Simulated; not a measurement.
Input:
A basis named .json is the Basis Set Exchange file of that set.

Input:
```yaml
crystal:
  periodic: [false, false, false]
  atoms:
    - {symbol: C, position_ang: [-0.05325798, 1.56288294, 0.21977705]}
    - {symbol: C, position_ang: [-0.40980896, 0.08480291, 0.25930687]}
    - {symbol: C, position_ang: [-1.71775829, -0.22871434, -0.44000999]}
    - {symbol: O, position_ang: [0.60725214, -0.69073573, -0.39973606]}
    - {symbol: C, position_ang: [1.75379242, -0.88129556, 0.29015315]}
    - {symbol: H, position_ang: [0.91243860, 1.74031365, 0.69347775]}
    - {symbol: H, position_ang: [-0.80975672, 2.14958304, 0.74400018]}
    - {symbol: H, position_ang: [0.00078800, 1.90948661, -0.81389437]}
    - {symbol: H, position_ang: [-0.45906921, -0.25306841, 1.30230955]}
    - {symbol: H, position_ang: [-1.66413917, 0.06569161, -1.48955737]}
    - {symbol: H, position_ang: [-1.93516915, -1.29573738, -0.39153000]}
    - {symbol: H, position_ang: [-2.53777583, 0.31620600, 0.02988877]}
    - {symbol: H, position_ang: [2.48038015, -1.48993304, -0.22602373]}
    - {symbol: H, position_ang: [1.71648291, -0.84271200, 1.37385529]}
basis:
  gaussian:
    orbitals: cc-pwCVTZ.json
magnetization: {spin_polarized: true, initial_magnetization: 1}
correlation: {method: ccsd_t, frozen_orbitals: {C: 0, H: 0, O: 0}}
```

Q: Predict the final energy.

A: -232.86346 Eh (CCSD(T,full)/cc-pwCVTZ).

It need not be the lowest isomer of its formula.
